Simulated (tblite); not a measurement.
Computed values, GFN2-xTB/tblite, gas phase, harmonic and unscaled. Errors from tens to a few hundred cm⁻¹ against measured bands are possible. Modes of hydrogen on boron, silicon and sulfur can be 10 to 20 % off. One conformer each. Thermal functions are those of the rigid rotor and harmonic oscillator, without mixing of conformers.

Question: Order these by their zero-point energy, highest first (kcal/mol).
A. `COCC1CCCCC1`
B. `CSC[C@]1(S)[C@@H]2CC[C@@H]21`
C. `C[Si@@H]1SC[C@H](C#N)S1`
D. `C[N+]1(C)[BH2-]C[C@H](N([SiH3])[SiH3])C1`
E. `[SiH3]SCc1cnsc1`
F. `OCC1=C[C@@H](O)CCC1`
G. `N#C[C@@H]1S[C@@H]1CS[SiH3]`

Answer: D (146.7), A (142.5), F (112.2), B (106.2), C (63.9), E (61.2), G (60.4).

```csv
SMILES,atoms,mass (u),symmetry number,modes under 300 cm⁻¹,ZPE (kcal/mol),S translation (cal/(mol K)),S rotation,S vibration,S,Cp
C[N+]1(C)[BH2-]C[C@H](N([SiH3])[SiH3])C1,29,174.12,1,10,146.7,44.0,32.4,76.9,153.3,86.4
COCC1CCCCC1,25,128.12,1,6,142.5,43.1,30.9,48.1,122.1,64.4
OCC1=C[C@@H](O)CCC1,21,128.08,1,6,112.2,43.1,30.8,45.3,119.1,59.2
CSC[C@]1(S)[C@@H]2CC[C@@H]21,21,160.04,1,8,106.2,43.7,31.6,51.9,127.1,62.6
C[Si@@H]1SC[C@H](C#N)S1,15,160.98,1,8,63.9,43.7,31.1,48.1,123.0,51.1
[SiH3]SCc1cnsc1,15,160.98,1,6,61.2,43.7,31.6,47.2,122.5,51.6
N#C[C@@H]1S[C@@H]1CS[SiH3],15,160.98,1,8,60.4,43.7,31.7,52.1,127.5,52.4
```

Entropies and Cp are for 500 K and 1 bar.

Time and hardware: 6 of the runs behind this (GFN2-xTB harmonic vibrations; inputs of 15 to 29 atoms) took 0.8 to 2.2 s of wall time each (median 1.4 s), on one thread of various Arm Neoverse and Intel Xeon processors. The hosts were shared with other jobs.
